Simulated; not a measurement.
`C[O][Ti]([F])([F])[SeH]` + `O[SiH](Cl)[GeH3]` → `CO[SiH](Cl)[GeH3]` + `[OH][Ti]([F])([F])[SeH]`  (substitution at a C–O bond)

Gas-phase electronic energies from the program, PBE0-D4/def2-TZVP geometries. CBS: MP2 limit from def2 TZ/QZ plus the TZ coupled-cluster correction, frozen cores. Functionals use def2-TZVPP. For Ge, Se, Ti outer-core shells are correlated without core-valence functions, which leaves a few kJ/mol of doubt a bond. Scalar relativity is left out up to krypton. One conformer a species, not always the lowest.

```
             level  ΔE (kcal/mol)  difference from CCSD(T)/CBS
         r2SCAN-D4            6.2                         -0.1
           ωB97M-V            5.2                         -1.1
            B2PLYP            7.0                          0.7
               PBE            6.8                          0.5
            r2SCAN            6.3                          0.0
SCS-MP2/def2-TZVPP            6.8                          0.5
   CCSD/def2-TZVPP            6.0                         -0.3
     HF/def2-QZVPP            5.6                         -0.7
SCS-MP2/def2-QZVPP            6.6                          0.3
     MP2/CBS(def2)            6.9                          0.6
       CCSD(T)/CBS            6.3                            0
```

Largest T1 diagnostic among the species: 0.023, so the coupled-cluster value is less sure than usual.

In def2-TZVPP, CCSD(T) changes the Hartree–Fock value by +0.9 kcal/mol (the triples alone add +0.6 kcal/mol) and MP2 changes it by +1.5 kcal/mol.

CCSD(T)/CBS has its own doubt, a few kJ/mol and more with outer-core shells, so smaller differences from it don't rank the levels.

Wall times of runs on species here (7 to 12 atoms): PBE0-D4/def2-TZVPP single point (4 runs), 1.9 to 13 s each on 2 to 4 threads, plus one NVIDIA H100 GPU for one of the runs; PBE0-D4/def2-TZVP relaxation (4 runs), 27 to 57 s each on 2 to 4 threads, plus one NVIDIA H100 GPU for 3 of the runs. They ran on AMD EPYC 7R13 or Arm Neoverse V1 (where recorded). Some hosts and some GPUs were shared, so the times are rough. The program was a development build.
